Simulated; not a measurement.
Starting geometry of a relaxation: LaF3 (intended: SMILES [F][La]([F])[F]), positions of La1 and F4 exchanged.

```xyz
4

La     1.6763    -0.7731     0.6998
F     -1.6717    -1.0429     0.0636
F     -0.0044     1.8172    -0.7597
F     -0.0003    -0.0011    -0.0037
```
Charge 0, spin multiplicity 1.

Task: Does this structure survive relaxation with PBE0/def2-TZVP with def2 ECPs, restricted, and what comes out?

Result: After 16 energy evaluations the energy has fallen by 1213.2 kJ/mol and the intended bonds are there. Against the start: Newly counted as bonds: La1–F2 (3.42 → 2.14 Å), La1–F3 (3.42 → 2.14 Å). The end point (C3v): minimum.

Final geometry:
Bonds (Å): La1–F2 2.144, La1–F3 2.144, La1–F4 2.144; angles (°): F2–La1–F3 115.1, F2–La1–F4 115.1, F3–La1–F4 115.1.

Spin–orbit coupling is left out, which matters for heavy atoms. Bonds are judged by distance (1.2 times the sum of covalent radii, 1.32 for bridging hydrogen, 1.5 where pieces are held stiffly; atoms across a flat four-ring of two O, N, S or halogen bridges, and doubly bridged s-block atoms, are not joined).
